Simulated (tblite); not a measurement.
Compound: C6H8N (doublet state).
SMILES with atom numbers: `[CH2:1][C@H:2]([NH2:3])[CH:4]=[C:5]1[CH:6]=[CH:7]1` (hydrogens: H8, H9 on C1; H10 on C2; H11, H12 on N3; H13 on C4; H14 on C6; H15 on C7)

Computed geometry: GFN2-xTB, gas phase. This method treats the open shell by occupation alone, without spin polarisation.

**Question.** List the bond lengths, angles and torsions at this level.

**Answer.** 
```csv
bond,length (Å)
C1–C2,1.471
C2–N3,1.453
C2–C4,1.533
C4=C5,1.312
C5–C6,1.453
C6=C7,1.323
C5–C7,1.451
"C1–H8, C1–H9",1.073
C2–H10,1.096
"N3–H11, N3–H12",1.015
C4–H13,1.081
C6–H14,1.063
C7–H15,1.063
```

Bonds in one row agree within 0.01 Å and their mean is given. A selection of angles:
```csv
angle,degrees
C2–C1–H8,119.8
H8–C1–H9,118.4
C1–C2–N3,112.8
C1–C2–C4,104.2
C1–C2–H10,110.9
N3–C2–C4,113.0
N3–C2–H10,107.6
C4–C2–H10,108.3
C2–N3–H11,110.1
H11–N3–H12,108.1
C2–C4–C5,123.2
C2–C4–H13,115.7
C5–C4–H13,121.0
C4–C5–C6,153.8
C4–C5–C7,152.0
C6–C5–C7,54.2
C5–C6–C7,62.8
C5–C6–H14,148.1
C7–C6–H14,149.1
C6–C7–H15,148.8
C5–C7–C6,63.0
C5–C7–H15,148.2
```

Torsions: C1–C2–C4–C5 -106° (anticlinal); C2–C4–C5–C6 180° (antiperiplanar); C4–C5–C6–C7 178° (antiperiplanar); C4–C5–C7–C6 -178° (antiperiplanar).

C1 (carbon bonded to C and 2 H) is almost planar (angles 119.8°, 119.7° and 118.4°, sum 357.9°, 0.10 Å off the plane of its three neighbours). N3 (nitrogen bonded to C and 2 H) is pyramidal (angles 110.1°, 110.1° and 108.1°, sum 328.3°, 0.38 Å off the plane of its three neighbours). Of the pairs four or more bonds apart, H8···H12 is among the closest relative to their van der Waals radii: 2.46 Å, 103 % of the sum of Bondi's values. C5 (carbon bonded to 3 C) has angles 153.8°, 152.0° and 54.2°, sum 360.0°, 0.01 Å off the plane of its three neighbours. C7 (carbon bonded to 2 C and H) is planar (angles 148.8°, 148.2° and 63.0°, sum 360.0°, 0.00 Å off the plane of its three neighbours). The C–C distances run from 1.312 Å (C4=C5, drawn double) to 1.533 Å (C2–C4, drawn single), a spread of 0.221 Å. The 3-membered ring C5–C6–C7 has internal angles of 54.2° to 63.0°.

Point group: C1 (no symmetry element, even within 0.4 Å). Its GFN2-xTB frequencies are all real (lowest 52 cm⁻¹). Torsions: H–C1–C2–N3 42° and -155°, C1–C2–N3–H -170° and -51°, C1–C2–C4–C5 -106°.

One conformer stands for the species.

Wall-clock times with 15 atoms in the input: GFN2-xTB harmonic vibrations run, 0.38 s; GFN2-xTB geometry optimisation, 0.53 s. They ran on one thread of Arm Neoverse V1. The times give a sense of scale, and aren't a controlled comparison. The hosts were shared, so the times are rough.
